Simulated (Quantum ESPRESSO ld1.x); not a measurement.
Results of a calculation; reference values are marked as such.
ld1.x (Quantum ESPRESSO 7.5) input

```
 &input
    zed=87.0,
    iswitch=1,
    rel=0,
    dft='SLA-VWN',
    config='[Kr] 4d10 4f8 5s0 5p0',
    prefix='ld1',
    max_out_wfc=37,
    file_charge='ld1.rho',
 /
```

Command: `OMP_NUM_THREADS=1 ld1.x < ld1.in > ld1.out`

It prints (banner and zero overlaps left out):

```
     Program LD1 v.7.5 starts

     --------------------------- All-electron run ----------------------------

     atomic number is 87.00
     dft =SLA-VWN   lsd =0 sic =0 latt =0  beta=0.20 tr2=1.0E-14
     Exchange-correlation= SLA-VWN
                           (   1   2   0   0   0   0   0)
     mesh =2009 r(mesh) =  99.29467 a.u. xmin = -7.00 dx = 0.00800
     1 Ry =  13.60569312 eV

     n l     nl                  e(Ry)          e(Ha)          e(eV)
     1 0     1S 1( 2.00)     -6649.9755     -3324.9877    -90477.5258
     2 0     2S 1( 2.00)     -1206.5092      -603.2546    -16415.3936
     2 1     2P 1( 6.00)     -1167.9487      -583.9743    -15890.7515
     3 0     3S 1( 2.00)      -357.5297      -178.7649     -4864.4394
     3 1     3P 1( 6.00)      -338.9902      -169.4951     -4612.1960
     4 0     4S 1( 2.00)      -140.8177       -70.4089     -1915.9231
     4 1     4P 1( 6.00)      -132.3912       -66.1956     -1801.2740
     3 2     3D 1(10.00)      -304.3407      -152.1703     -4140.7656
     4 2     4D 1(10.00)      -116.8493       -58.4246     -1589.8155
     4 3     4F 1( 8.00)       -96.0243       -48.0121     -1306.4767
     5 0     5S 1( 0.00)       -74.1548       -37.0774     -1008.9272
     5 1     5P 1( 0.00)       -70.3355       -35.1677      -956.9627

     final scf error:  7.8E-15 reached in  22 iterations

     Etot =  -43829.248259 Ry,  -21914.624129 Ha, -596327.301621 eV

     Ekin =   43819.184050 Ry,   21909.592025 Ha,  596190.371078 eV
     Encl =  -99491.299885 Ry,  -49745.649943 Ha,-1353648.094650 eV
     Eh   =   12528.799326 Ry,    6264.399663 Ha,  170462.998835 eV
     Exc  =    -685.931749 Ry,    -342.965875 Ha,   -9332.576884 eV

     normalization and overlap integrals

     s(1S/1S) =  1.000000  <r> =   0.0174  <r2> =    0.0004  r(max) =   0.0116
     s(2S/2S) =  1.000000  <r> =   0.0730  <r2> =    0.0062  r(max) =   0.0627
     s(2P/2P) =  1.000000  <r> =   0.0616  <r2> =    0.0046  r(max) =   0.0485
     s(3S/3S) =  1.000000  <r> =   0.1819  <r2> =    0.0377  r(max) =   0.1690
     s(3P/3P) =  1.000000  <r> =   0.1727  <r2> =    0.0344  r(max) =   0.1585
     s(4S/4S) =  1.000000  <r> =   0.3791  <r2> =    0.1613  r(max) =   0.3643
     s(4P/4P) =  1.000000  <r> =   0.3773  <r2> =    0.1608  r(max) =   0.3614
     s(3D/3D) =  1.000000  <r> =   0.1500  <r2> =    0.0262  r(max) =   0.1247
     s(4D/4D) =  1.000000  <r> =   0.3702  <r2> =    0.1567  r(max) =   0.3472
     s(4F/4F) =  1.000000  <r> =   0.3477  <r2> =    0.1387  r(max) =   0.2912
     s(5S/5S) =  1.000000  <r> =   0.6856  <r2> =    0.5232  r(max) =   0.6908
     s(5P/5P) =  1.000000  <r> =   0.6955  <r2> =    0.5402  r(max) =   0.7019

     ------------------------ End of All-electron run ------------------------
```

Run on one thread of a shared host, so times are rough (Intel(R) Xeon(R) Processor @ 2.60GHz): 0.41 s of CPU time, 1.2 s wall, 22 iterations on 2009 mesh points.
